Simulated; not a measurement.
Species: Au LXIII. Configuration: [Ne] 3s2 3p5 (the NIST ground configuration). Method: scalar-relativistic Kohn-Sham, exchange-only B88, spin-polarised, spherical densities, finite nucleus; open shells are filled with parallel spins first (spin-orbit coupling, left out, can overturn this in heavy ions); Fermi nuclear charge, rms radius 5.4371 fm; computed with a radial shooting solver on a logarithmic mesh with Libxc functionals.

Normalised radial functions P(r) = r R(r), r in bohr:

r,2p up,3d down
0.001676,0.0539,0.0002
0.00186,0.0639,0.0003
0.002081,0.0769,0.0004
0.002309,0.0912,0.0006
0.002582,0.1096,0.0008
0.002865,0.1299,0.0010
0.003205,0.1559,0.0013
0.003556,0.1845,0.0018
0.003977,0.2211,0.0024
0.004413,0.2612,0.0032
0.004897,0.3083,0.0042
0.005477,0.3679,0.0057
0.006078,0.4327,0.0075
0.006798,0.5143,0.0101
0.007543,0.6024,0.0133
0.008437,0.7121,0.0178
0.009362,0.8293,0.0234
0.01047,0.9734,0.0313
0.01162,1.1250,0.0409
0.01289,1.2947,0.0533
0.01442,1.4979,0.0707
0.016,1.7052,0.0917
0.0179,1.9472,0.1206
0.01986,2.1867,0.1550
0.02221,2.4562,0.2020
0.02465,2.7114,0.2569
0.02757,2.9834,0.3306
0.03059,3.2239,0.4148
0.03394,3.4420,0.5166
0.03796,3.6383,0.6483
0.04212,3.7717,0.7928
0.04712,3.8485,0.9732
0.05228,3.8468,1.1633
0.05848,3.7575,1.3898
0.06489,3.5905,1.6154
0.07258,3.3232,1.8664
0.08053,3.0037,2.0958
0.08936,2.6315,2.3085
0.09995,2.1954,2.5012
0.1109,1.7829,2.6291
0.124,1.3586,2.6939
0.1376,1.0049,2.6734
0.154,0.6846,2.5566
0.1708,0.4509,2.3622
0.1911,0.2673,2.0737
0.212,0.1525,1.7539
0.2352,0.0803,1.4115
0.2631,0.0364,1.0502
0.292,0.0157,0.7487
0.3266,0.0056,0.4817
0.3624,0.0019,0.2955
0.4053,0.0005,0.1587
0.4497,0.0001,0.0807
0.503,0.0000,0.0347
0.5582,0.0000,0.0140

2p up: eigenvalue -17124.2 eV, 0 radial nodes, <r> = 0.0635 bohr, 90 % of the charge inside 0.103 bohr. 3d down (empty): eigenvalue -6464.0 eV, 0 radial nodes, <r> = 0.150 bohr, 90 % of the charge inside 0.229 bohr.

The calculation behind this took 0.08 s (wall time) on one thread (processor not recorded).
